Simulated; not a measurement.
Species: Lu IV. Configuration: [Xe] 4f13.75 5d0.25 (fractional occupations, a model configuration). All-electron calculation, Dirac Kohn-Sham, HCTH/407, spin-unpolarised, spherical densities, finite nucleus; open shells are shared between the two j in proportion to 2j + 1; Fermi nuclear charge, rms radius 5.37 fm. Program: a radial shooting solver on a logarithmic mesh with Libxc functionals.

Unscreened Slater integrals over Kohn-Sham orbitals (hartree). Large and small components are both included.

| integral | value |
|---|---|
| F0(5d5/2,5d5/2) | 0.44485 |
| F2(5d5/2,5d5/2) | 0.23136 |
| F4(5d5/2,5d5/2) | 0.15214 |
| F0(5d5/2,5d3/2) | 0.45007 |
| F2(5d5/2,5d3/2) | 0.23385 |
| G2(5d5/2,5d3/2) | 0.23369 |
| G4(5d5/2,5d3/2) | 0.15367 |
| F0(5d5/2,4f7/2) | 0.57177 |
| F2(5d5/2,4f7/2) | 0.13386 |
| F4(5d5/2,4f7/2) | 0.064057 |
| G1(5d5/2,4f7/2) | 0.061656 |
| G3(5d5/2,4f7/2) | 0.049626 |
| G5(5d5/2,4f7/2) | 0.037669 |
| F0(5d5/2,4f5/2) | 0.57280 |
| F2(5d5/2,4f5/2) | 0.13158 |
| F4(5d5/2,4f5/2) | 0.062449 |
| G1(5d5/2,4f5/2) | 0.058614 |
| G3(5d5/2,4f5/2) | 0.047700 |
| G5(5d5/2,4f5/2) | 0.036322 |
| F0(5d3/2,5d3/2) | 0.45551 |
| F2(5d3/2,5d3/2) | 0.23667 |
| F0(5d3/2,4f7/2) | 0.58448 |
| F2(5d3/2,4f7/2) | 0.14043 |
| G3(5d3/2,4f7/2) | 0.053132 |
| G5(5d3/2,4f7/2) | 0.040220 |
| F0(5d3/2,4f5/2) | 0.58558 |
| F2(5d3/2,4f5/2) | 0.13809 |
| G1(5d3/2,4f5/2) | 0.063536 |
| G3(5d3/2,4f5/2) | 0.051182 |
| F0(4f7/2,4f7/2) | 1.3174 |
| F2(4f7/2,4f7/2) | 0.61991 |
| F4(4f7/2,4f7/2) | 0.38771 |
| F6(4f7/2,4f7/2) | 0.27859 |
| F0(4f7/2,4f5/2) | 1.3289 |
| F2(4f7/2,4f5/2) | 0.62584 |
| F4(4f7/2,4f5/2) | 0.39154 |
| G2(4f7/2,4f5/2) | 0.62384 |
| G4(4f7/2,4f5/2) | 0.39035 |
| G6(4f7/2,4f5/2) | 0.28053 |
| F0(4f5/2,4f5/2) | 1.3406 |
| F2(4f5/2,4f5/2) | 0.63201 |
| F4(4f5/2,4f5/2) | 0.39554 |

Cost: the calculation behind this took 0.25 s on one thread (processor not recorded).
